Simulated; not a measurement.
A set of 12 reactions (ligand exchange), with CCSD(T)/CBS values in kJ/mol:

```
                                                                            reaction      ΔE
             `O[SiH](O)C[SiH](F)F` + `O[SiH2]O` → `O[SiH2]O[SiH](F)F` + `C[SiH](O)O`  -116.8
 `[SiH3][AlH][Cl]` + `[OH][In]([Cl])[Cl]` → `[SiH3][O][In]([Cl])[Cl]` + `[AlH2][Cl]`   -92.6
                            `C[SiH](F)[SiH2]N` + `O=CO` → `N[SiH2]OC=O` + `C[SiH2]F`  -118.6
                             `C[C](C)([GaH2])CO` + `CCO` → `CC[O][GaH2]` + `CC(C)CO`   -57.7
            `C[S][Al]([OH])[SiH3]` + `[SiH3]SS` → `[SiH3]SS[SiH3]` + `C[S][AlH][OH]`   -51.5
                        `[SiH3][Se]BCl` + `OB(Cl)CF` → `FCB(Cl)O[SiH3]` + `ClB[SeH]`   -41.3
`F[SiH](Cl)[GeH2][Cl]` + `F[Si](F)(S)Cl` → `F[Si](F)(Cl)[S][GeH2][Cl]` + `F[SiH2]Cl`   -51.4
                                            `CCOB(F)Cl` + CH₃OH → `COB(F)Cl` + `CCO`     3.2
                                      `COB(O)O[SiH3]` + NH₃ → `NB(O)O[SiH3]` + CH₃OH    25.8
                 `F[SiH]([SiH3])P` + `[OH][Cd][F]` → `[F][Cd][O][SiH3]` + `F[SiH2]P`  -104.6
    `[CH3][AlH][SiH2]S[SiH3]` + `[OH][GeH]` → `[SiH3][O][GeH]` + `[CH3][AlH][SiH2]S`   -10.6
                                         `C/C=N\C[TeH]` + PH₃ → `P[TeH]` + `C/C=N/C`   -72.0
```

Gas-phase electronic energies from the program, PBE0-D4/def2-TZVP geometries. CBS: MP2 limit from def2 TZ/QZ plus the TZ coupled-cluster correction, frozen cores. This one scheme is used for every species. Double bonds are as drawn, so ΔE can hold a change between cis and trans. DFT in def2-TZVPP. B3LYP here is the variant with VWN-RPA as its local correlation; programs differ in this. Elements past krypton have def2 core potentials. For Cd, Ga, Ge, In, Se, Te outer-core shells are correlated without core-valence functions, which leaves a few kJ/mol of doubt a bond. Scalar relativity is left out up to krypton. One conformer a species, not always the lowest. Close contacts that the SMILES don't draw, and that count in the energies: O···Ga 2.22 Å in `C[C](C)([GaH2])CO`; H···Al 1.98 Å in `[CH3][AlH][SiH2]S[SiH3]`.

Task: Give the mean, mean absolute and largest difference (level minus CCSD(T)/CBS, kJ/mol) for: PBE-D4, r2SCAN-D4, B3LYP-D4, ωB97X-V, PBE, r2SCAN, B3LYP, MP2/def2-TZVPP, SCS-MP2/def2-TZVPP, CCSD(T)/def2-TZVPP, HF/def2-QZVPP, HF/CBS(def2), MP2/CBS(def2), CCSD/CBS(def2). (Estimate.)

Result: The calculation gave: 
```json
{"level": "PBE-D4", "mean": "13.0", "mean absolute": "14.9", "largest": "33.0"}
{"level": "r2SCAN-D4", "mean": "3.0", "mean absolute": "5.3", "largest": "10.7"}
{"level": "B3LYP-D4", "mean": "-0.7", "mean absolute": "3.7", "largest": "-10.4"}
{"level": "ωB97X-V", "mean": "0.1", "mean absolute": "2.9", "largest": "-6.7"}
{"level": "PBE", "mean": "11.0", "mean absolute": "15.4", "largest": "34.4"}
{"level": "r2SCAN", "mean": "2.4", "mean absolute": "5.4", "largest": "11.3"}
{"level": "B3LYP", "mean": "-3.9", "mean absolute": "7.9", "largest": "-19.7"}
{"level": "MP2/def2-TZVPP", "mean": "-3.0", "mean absolute": "4.5", "largest": "-12.0"}
{"level": "SCS-MP2/def2-TZVPP", "mean": "-6.5", "mean absolute": "6.8", "largest": "-17.8"}
{"level": "CCSD(T)/def2-TZVPP", "mean": "-0.2", "mean absolute": "2.1", "largest": "-5.2"}
{"level": "HF/def2-QZVPP", "mean": "-21.4", "mean absolute": "21.4", "largest": "-51.9"}
{"level": "HF/CBS(def2)", "mean": "-21.6", "mean absolute": "21.6", "largest": "-52.2"}
{"level": "MP2/CBS(def2)", "mean": "-2.9", "mean absolute": "4.8", "largest": "-12.2"}
{"level": "CCSD/CBS(def2)", "mean": "-2.7", "mean absolute": "3.0", "largest": "-8.5"}
```

The largest T1 diagnostic in the set is 0.017, for `[OH][Cd][F]` (customary mark 0.02).

CCSD(T)/CBS is a level of theory with its own doubt, and the functionals carry their triple-zeta basis error, so these figures describe this set and don't rank the functionals.

Wall times of runs on species here (4 to 17 atoms): PBE-D4/def2-TZVPP single point (46 runs), 0.5 to 17 s each on 2 to 4 threads, plus one NVIDIA H100 GPU for 4 of the runs; r2SCAN-D4/def2-TZVPP single point (46 runs), 1.2 to 29 s each on 2 to 4 threads, plus one NVIDIA H100 GPU for 4 of the runs; wB97X-V/def2-TZVPP single point (46 runs), 1.4 to 32 s each on 2 to 4 threads, plus one NVIDIA H100 GPU for 4 of the runs; CCSD(T)/def2-QZVPP single point (7 runs), 2 s to 8 min each on 2 to 4 threads, plus one NVIDIA H100 GPU for 2 of the runs; PBE0-D4/def2-TZVP relaxation (46 runs), 1.8 s to 2.8 min each on 2 to 4 threads, plus one NVIDIA H100 GPU for 4 of the runs; PBE0-D4/def2-TZVP vibrational analysis (33 runs), 2.9 s to 4.3 min each on 2 to 4 threads. They ran on various AMD EPYC, Arm Neoverse and Intel Xeon processors (where recorded). Some hosts and some GPUs were shared, and the program was a development build.
